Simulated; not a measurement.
Someone proposes this structure and relaxes it. SiH3Cl, start shape: trigonal monopyramidal, Cl at the apex.

```xyz
5

Si     0.0000     0.0000    -0.4431
Cl     0.0000     0.0000     1.7725
H      1.4771     0.0000    -0.4431
H     -0.7386     1.2792    -0.4431
H     -0.7386    -1.2792    -0.4431
```
Charge 0, spin multiplicity 1.

Calculation: PBE/def2-TZVP, restricted as run.

After 8 energy evaluations the energy has fallen by 84.6 kJ/mol and the intended bonds are there, in a shape that is tetrahedral. The end point (C3v): minimum.

Final distances Si1–Cl2 2.068 Å, Si1–H3 1.490 Å, Si1–H4 1.490 Å, Si1–H5 1.490 Å; angles at Si1 109, 109, 109, 110, 110, 110°.

Bonds are judged by distance (1.2 times the sum of covalent radii, 1.32 for bridging hydrogen, 1.5 where pieces are held stiffly; atoms across a flat four-ring of two O, N, S or halogen bridges, and doubly bridged s-block atoms, are not joined).
